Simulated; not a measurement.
A set of 12 reactions (ligand exchange), with CCSD(T)/CBS values in kJ/mol:

| reaction | ΔE |
| --- | --- |
| `C#C[SiH2]C=O` + `BO` → `BO[SiH2]C#C` + `C=O` | -105.6 |
| `[GeH3][CH]1N=CO1` + `CCN[SiH2]Cl` → `CC[N]([GeH3])[SiH2]Cl` + `C1=NCO1` | -26.6 |
| `N[SiH]([SiH3])S` + `F[SiH2]N[SiH3]` → `F[SiH2]N([SiH3])[SiH3]` + `N[SiH2]S` | -55.2 |
| `O[Si](F)([AlH2])CCl` + `N=C[SeH]` → `[AlH2]/[N]=C\[SeH]` + `O[SiH](F)CCl` | -93.6 |
| `BB[SiH2]O` + `CN[SiH3]` → `BN(C)[SiH3]` + `B[SiH2]O` | -114.5 |
| `[SiH3][SiH2][SiH2][SiH2][GeH3]` + `OCF` → `FCO[SiH2][SiH3]` + `[SiH3][SiH2][GeH3]` | -54.7 |
| `[SiH3]B1OCO1` + `OC(F)(F)F` → `FC(F)(F)O[SiH3]` + `B1OCO1` | -101.8 |
| `[SH][Ga]([Cl])[Cl]` + HBr → `[Cl][Ga]([Cl])[Br]` + H₂S | -28.2 |
| `N=C(S)N[SiH2]F` + `[NH2][AlH2]` → `F[SiH2][NH][AlH2]` + `N=C(N)S` | -7.6 |
| `OB(O)S` + `O[Si](Cl)(Cl)Cl` → `OB(O)O[Si](Cl)(Cl)Cl` + H₂S | -71.7 |
| `C[SiH2]N[SiH](O)O` + `[SiH3][TeH]` → `C[SiH2][Te][SiH3]` + `N[SiH](O)O` | -12.3 |
| `[OH][Sn][Cl]` + `O[SiH3]` → `[SiH3][O][Sn][Cl]` + H₂O | -30.9 |

Calculated with an electronic-structure code (gas phase, PBE0-D4/def2-TZVP geometries, no zero-point term in ΔE). CBS: MP2 limit from def2 TZ/QZ plus the TZ coupled-cluster correction, frozen cores. This one scheme is used for every species. Functionals use def2-TZVPP. B3LYP here is the variant with VWN-RPA as its local correlation; programs differ in this. def2 core potentials past Kr. For Br, Ga, Ge, Se, Sn, Te outer-core shells are correlated without core-valence functions, which leaves a few kJ/mol of doubt a bond. Scalar relativity is left out up to krypton. Each species was taken in one conformer, which may not be the lowest. Close contacts that the SMILES don't draw, and that count in the energies: Cl···Al 2.57 Å in `O[Si](F)([AlH2])CCl`; H···B 1.34 Å in `BB[SiH2]O`.

Q: Give the mean, mean absolute and largest difference (level minus CCSD(T)/CBS, kJ/mol) for: PBE0-D4, B3LYP-D4, ωB97M-V, B2PLYP, r2SCAN, B3LYP, HF/def2-TZVPP, MP2/def2-TZVPP, CCSD/def2-TZVPP, CCSD(T)/def2-TZVPP, MP2/def2-QZVPP, SCS-MP2/def2-QZVPP, HF/CBS(def2), MP2/CBS(def2). (Best estimate.)

A: The calculation gave: 
| level | mean | mean absolute | largest |
| --- | --- | --- | --- |
| PBE0-D4 | 8.0 | 9.2 | 17.7 |
| B3LYP-D4 | -1.1 | 4.0 | -13.9 |
| ωB97M-V | 0.5 | 2.5 | 5.4 |
| B2PLYP | -2.0 | 5.3 | -13.7 |
| r2SCAN | 4.7 | 5.8 | 18.5 |
| B3LYP | 0.2 | 7.7 | -13.5 |
| HF/def2-TZVPP | -17.2 | 20.7 | -81.5 |
| MP2/def2-TZVPP | -3.1 | 3.7 | -12.9 |
| CCSD/def2-TZVPP | -3.0 | 4.9 | -19.4 |
| CCSD(T)/def2-TZVPP | -0.6 | 2.5 | -8.3 |
| MP2/def2-QZVPP | -3.0 | 4.6 | -12.1 |
| SCS-MP2/def2-QZVPP | -5.7 | 6.1 | -13.5 |
| HF/CBS(def2) | -18.0 | 21.7 | -80.7 |
| MP2/CBS(def2) | -2.5 | 5.0 | -11.2 |

The largest T1 diagnostic in the set is 0.017, for `[OH][Sn][Cl]` (customary mark 0.02).

CCSD(T)/CBS is a level of theory with its own doubt, and the functionals carry their triple-zeta basis error, so these figures describe this set and don't rank the functionals.

Wall-clock times of runs on species here (2 to 17 atoms): PBE0-D4/def2-TZVPP single point (47 runs), 0.2 to 13 s each on 2 to 4 threads, plus one NVIDIA H100 GPU for 4 of the runs; B97M-V/def2-TZVPP single point (41 runs), 0.55 to 20 s each on 2 to 4 threads, plus one NVIDIA H100 GPU for 2 of the runs; wB97M-V/def2-TZVPP single point (47 runs), 0.55 to 27 s each on 2 to 4 threads, plus one NVIDIA H100 GPU for 4 of the runs; MP2/def2-QZVPP single point (38 runs), 3.7 to 47 s each on 2 to 4 threads, plus one NVIDIA H100 GPU for 4 of the runs; PBE0-D4/def2-TZVP relaxation (47 runs), 0.6 s to 2.8 min each on 2 to 4 threads, plus one NVIDIA H100 GPU for 5 of the runs; PBE0-D4/def2-TZVP vibrational analysis (40 runs), 0.8 s to 4.8 min each on 2 to 4 threads, plus one NVIDIA H100 GPU for 2 of the runs. They ran on various AMD EPYC, Arm Neoverse and Intel Xeon processors (where recorded). Some hosts and some GPUs were shared with other jobs. The program was a development build.
